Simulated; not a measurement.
Consider the formal exchange of groups at the Sb–C bond: `C[SiH2][CH2][SbH2]` + `NC[SiH3]` → `N[CH]([SiH3])[SbH2]` + `C[SiH2]C`.

Calculated with an electronic-structure code (gas phase, PBE0-D4/def2-TZVP geometries, no zero-point term in ΔE). CCSD(T)/CBS is the MP2 limit (def2-TZVPP, def2-QZVPP) plus CCSD(T) − MP2 in def2-TZVPP, frozen cores. DFT in def2-TZVPP. Elements past krypton have def2 core potentials. For Sb outer-core shells are correlated without core-valence functions, which leaves a few kJ/mol of doubt a bond. One conformer a species, not always the lowest.

Q: Is it downhill or uphill in electronic energy at CCSD(T)/CBS, and by how much? (An estimate is asked.)

A: The calculation gave: Uphill: ΔE = +4.8 kJ/mol.

Q: What do these levels give: PBE-D4, PBE0-D4, ωB97X-V, ωB97M-V, B2PLYP, PBE, r2SCAN, PBE0, MP2/def2-TZVPP, HF/def2-QZVPP, MP2/CBS(def2), CCSD/CBS(def2)? (An estimate is asked.)

A: Computed: PBE-D4 -0.1, PBE0-D4 4.0, ωB97X-V 6.0, ωB97M-V 5.3, B2PLYP 4.2, PBE 0.3, r2SCAN 1.2, PBE0 4.2, MP2/def2-TZVPP 3.4, HF/def2-QZVPP 14.2, MP2/CBS(def2) 3.3, CCSD/CBS(def2) 6.9 kJ/mol.

Largest T1 diagnostic among the species: 0.013.

In def2-TZVPP, CCSD(T) changes the Hartree–Fock value by −9.1 kJ/mol (the triples alone add −2.0 kJ/mol) and MP2 changes it by −10.6 kJ/mol. From PBE to PBE0 (25 % exact exchange), in def2-TZVPP and without D4, ΔE moves by +4.0 kJ/mol.

Wall-clock times of runs on species here (10 to 13 atoms): PBE-D4/def2-TZVPP single point (4 runs), 2 to 2.5 s each; B97M-V/def2-TZVPP single point (3 runs), 6.5 to 7.5 s each; MP2/def2-QZVPP single point (4 runs), 14 to 22 s each; CCSD(T)/def2-TZVPP single point (4 runs), 37 s to 3.7 min each. They ran on 2 to 4 threads of Arm Neoverse V2 or Intel Xeon Platinum 8488C (where recorded). Some hosts were shared, and the program was a development build.
